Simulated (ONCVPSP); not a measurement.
# Np: one change to an ONCV potential, before and after

ONCVPSP 4.0.1 input, shortened (lines: element, Z, core and valence counts, functional; n l f; lmax; l rc ep ncon nbas qcut; lloc lpopt rc5 dvloc0; l nproj debl; icmod fcfact rcfact), LDA (Perdew-Zunger), non-relativistic:

```
  Np 93.00   13    5        3      upf
    1    0    2.00
    2    0    2.00
    2    1    6.00
    3    0    2.00
    3    1    6.00
    3    2   10.00
    4    0    2.00
    4    1    6.00
    4    2   10.00
    4    3   14.00
    5    0    2.00
    5    1    6.00
    5    2   10.00
    5    3    4.00
    6    0    2.00
    6    1    6.00
    6    2    2.00
    7    0    1.00
    3
    0    3.10    0.00    3    6    4.60
    1    3.20    0.00    4    7    5.20
    2    3.65    0.00    4    9    4.30
    3    1.10    0.00    4    7    9.60
    4    5    1.00    0.00
    0    2    3.30
    1    2    3.30
    2    2    2.70
    3    2    0.40
    0    0.00    0.00
```

Change: local potential polynomial inside 1.10 bohr (lpopt 2, dvloc0 1 Ha).

Cutoffs: the cutoffs (Ha) at which the residual kinetic energy of the hardest occupied pseudo-wave falls to 1 and 0.1 mHa per electron; they do not see the model core or the augmentation charge, which bear on the density cutoff. Errors are all-electron minus pseudo energies relative to the spin-unpolarised reference configuration.

Problem. Predict the effect on cutoff, ghosts and configuration errors.

Solution. The potential gets neither clearly harder nor softer (145 Ha and 170 Ha → 145 Ha and 170 Ha); the bound ghosts move from p, s to s; the lowest positive-energy flag moves from d at 16.3 eV to p at 73.6 eV; of the 4 tests that both files solve, the error grows in 1 and shrinks in 0 by more than 15 % and 0.3 meV (median size 2.9 → 3.1 meV); the range in which the s phases agree widens (upper end 0.9 → 2.3); the range in which the p phases agree narrows (upper end 3.2 → 0.2). In the separable form a ghost depends on how the local part lies against the semilocal potential of the channel, so the choice of the local part can create or remove one.

| quantity | base | changed |
| --- | --- | --- |
| cutoff, loose | 145 Ha | 145 Ha |
| cutoff, tight | 170 Ha | 170 Ha |
| bound ghosts | s, p | s |
| GHOST(+) flags under 300 eV | d at 16.3 eV, s at 27.0 eV, f at 117.1 eV | p at 73.6 eV, f at 270.5 eV |
| error for 5f4 6s2 6p6 6d1 7s2, meV [ΔE -0.00 eV] | -4.1 | -4.5 |
| error for 5f4 6s2 6p6 6d1 7s1, meV [ΔE 5.85 eV] | -1.4 | -1.7 |
| error for 5f4 6s2 6p6 6d1 7s0, meV [ΔE 16.47 eV] | +1.7 | +1.6 |
| error for 5f4 6s2 6p6 6d0 7s2, meV [ΔE 7.25 eV] | -14 | -16 |
| s: phases at 3.15 bohr within 0.05 rad from the reference energy up to (Ha; the scan ends near 5) | 0.9 | 2.3 |
| p: phases at 3.24 bohr within 0.05 rad from the reference energy up to (Ha; the scan ends near 5) | 3.2 | 0.2 |
| d: phases at 3.70 bohr within 0.05 rad from the reference energy up to (Ha; the scan ends near 5) | 0.5 | 3.0 |
| f: phases at 1.12 bohr within 0.05 rad from the reference energy up to (Ha; the scan ends near 5) | 3.9 | to the end of the scan |

 A true bound ghost makes a file unfit for plane-wave use even where its test errors are small: the radial tests pick states by their node count and pass the ghost by.

The phases are scanned on a grid, which can step over a narrow ghost, so a range of agreement may be shorter than given.

Time and hardware: of two timed runs behind this, the shorter took 7.1 s of wall time and the longer 7.3 s, on one thread (processor not recorded).
